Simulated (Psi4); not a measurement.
Relaxed torsion scan: SMILES C(=Cc1cccs1)c1cccnc1 (C₁₁H₉NS), singlet. Scanned: dihedral C1–C2–C3–S7; all other coordinates were relaxed at GFN2-xTB. Points at φ and −φ are mirror images. Heavy atoms are numbered in the order of the SMILES C(=Cc1cccs1)c1cccnc1, hydrogens after them in the order of the atoms that carry them; the mirror image has the same energies with the sign of each dihedral reversed.

Levels of theory: PBE/def2-SVP // GFN2-xTB (Psi4); PBE-D3(BJ)/def2-SVP // GFN2-xTB (Psi4).

Energies relative to the lowest point of each profile, in mEh:

```
φ / °  PBE/def2-SVP
-----  ------------
-150            3.2
-120            8.3
-90            12.4
-60             8.3
-30             2.3
0               0.0
30              2.3
60              8.3
90             12.4
120             8.3
150             3.2
180             1.6
```

Estimate the PBE-D3(BJ)/def2-SVP values at these points.

-150: 3.4; -120: 8.4; -90: 12.6; -60: 8.4; -30: 2.3; 0: 0.0; 30: 2.3; 60: 8.4; 90: 12.6; 120: 8.4; 150: 3.4; 180: 1.7 (mEh).
